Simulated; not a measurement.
Calculated with an electronic-structure code (gas phase, PBE0-D4/def2-TZVP geometries, no zero-point term in ΔE). CCSD(T)/CBS is the MP2 limit (def2-TZVPP, def2-QZVPP) plus CCSD(T) − MP2 in def2-TZVPP, frozen cores. This one scheme is used for every species. Functionals use def2-TZVPP. B3LYP here is the variant with VWN-RPA as its local correlation; programs differ in this. HSE06 is defined as in plane-wave codes. Each species was taken in one conformer, which may not be the lowest.

Consider the substitution at a C–Al bond: `FC#[C][AlH2]` + H₂S → `FC#CS` + `[AlH3]`.

```csv
level,ΔE (kJ/mol),difference from CCSD(T)/CBS
LDA (SPW92),107.4,-23.1
revPBE-D4,112.2,-18.3
B3LYP-D4,120.3,-10.2
CAM-B3LYP-D4,121.4,-9.1
ωB97X-V,121.8,-8.7
PBE-QIDH,124.4,-6.1
BLYP,119.8,-10.7
r2SCAN,126.8,-3.7
r2SCAN0,126.3,-4.2
HSE06,118.1,-12.4
HF/def2-SVP,131.6,1.1
MP2/def2-SVP,124.1,-6.4
CCSD/def2-SVP,123.7,-6.8
HF/def2-QZVPP,132.4,1.9
SCS-MP2/def2-QZVPP,129.1,-1.4
CCSD/CBS(def2),131.1,0.6
CCSD(T)/CBS,130.5,0
```

Largest T1 diagnostic among the species: 0.013.

At CCSD(T), def2-SVP lies −7.7 kJ/mol from the extrapolated value and def2-TZVPP +0.3 kJ/mol. From BLYP to BHLYP (50 % exact exchange), in def2-TZVPP and without D4, ΔE moves by +6.0 kJ/mol. Leaving LDA and LC-ωPBE aside and taking each functional with its dispersion term where it has one, the values, not all of them listed here, spread over 14.4 kJ/mol, from revPBE-D4 to r2SCAN-D4. LDA lies −7.1 kJ/mol from PBE without D4.

CCSD(T)/CBS has its own doubt, a few kJ/mol and more with outer-core shells, so smaller differences from it don't rank the levels.

Wall-clock times of runs on species here (3 to 6 atoms): CCSD(T)/def2-SVP single point (4 runs), 0.15 to 1.1 s each; CAM-B3LYP-D4/def2-TZVPP single point (4 runs), 0.25 to 1.9 s each; PBE0-D4/def2-TZVP relaxation (4 runs), 0.6 to 11 s each; PBE0-D4/def2-TZVP vibrational analysis (4 runs), 2.9 to 56 s each. They ran on 2 threads of Arm Neoverse V1 or Arm Neoverse V2 (where recorded). Some hosts were shared with other jobs. The program was a development build.
